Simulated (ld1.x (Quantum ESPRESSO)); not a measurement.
**polonium (Po): one change to a TM potential, before and after**

ld1.x (Quantum ESPRESSO) 7.5 input, shortened:

```
&input
   title='Po', zed=84., rel=2, dft='REVPBE', iswitch=3,
   config='[Xe] 4f14 5d10 6s2 6p2 6d-2', rel_dist='average'
 /
 &inputp
   pseudotype=2, tm=.true., lloc=-1, rcloc=1.25,
   nlcc=.true., new_core_ps=.true., rcore=0.85
 /
3
6S  1  0   2.00   0.00  1.40  1.40  0.0
6P  2  1   2.00   0.00  2.35  2.35  0.0
6D  3  2  -2.00  -0.05  1.80  1.80  0.0
 &test
   configts(1)='6s2 6p2'
 /
```

Open shells are filled in proportion to 2j + 1 (rel_dist='average').

Change: wave 6p (bound): rc 2.35 bohr becomes 6p (bound): rc 1.60 bohr.

Cutoffs: the cutoffs (Ry, on a coarse ladder) from which the occupation-weighted sum of valence levels, in a spherical-Bessel basis at the reference potential, stays within 10 and 1 mRy of its value at 400 Ry; they do not see the model core or the augmentation charge, which bear on the density cutoff. Errors are all-electron minus pseudo energies relative to the spin-unpolarised reference configuration.

**Question.** How do hardness, ghosts and transferability respond?

**Answer.** The potential gets harder (70 Ry and 180 Ry → 110 Ry and 180 Ry); both files keep a bound ghost (d, p, s); of the 7 tests that both files solve, the error grows in 5 and shrinks in 2 by more than 15 % and 0.3 meV (median size 41.6 → 45.7 meV). A smaller radius makes the pseudo-wave follow the all-electron one further in, where it bends more sharply, so more plane waves are needed.

```csv
quantity,base,changed
"cutoff, loose",70 Ry,110 Ry
"cutoff, tight",180 Ry,180 Ry
loose cutoff by channel (10 mRy a level),"s 40 Ry, p 25 Ry","s 40 Ry, p 90 Ry"
bound ghosts,"d3/2, d5/2, s, p3/2, p1/2","d3/2, d5/2, s, p1/2, p3/2"
"error for 6s2 6p4, meV [ΔE -26.44 eV]",-37,-67
"error for 6s2 6p3, meV [ΔE -17.12 eV]",-15,-25
"error for 6s2 6p1, meV [ΔE 25.64 eV]",-34,-46
"error for 6s0 6p6, meV [ΔE -3.84 eV]",-156,-31
"error for 6s1 6p5, meV [ΔE -15.29 eV]",-47,-25
"error for 6s2 6p4.3, meV [ΔE -27.86 eV]",-42,-77
"error for 6s2 6p0, meV [ΔE 60.37 eV]",-185,-228
```

 A true bound ghost makes a file unfit for plane-wave use even where its test errors are small: the radial tests pick states by their node count and pass the ghost by.

Time and hardware: two timed runs behind this took 2.1 s of wall time each, on one thread (processor not recorded).
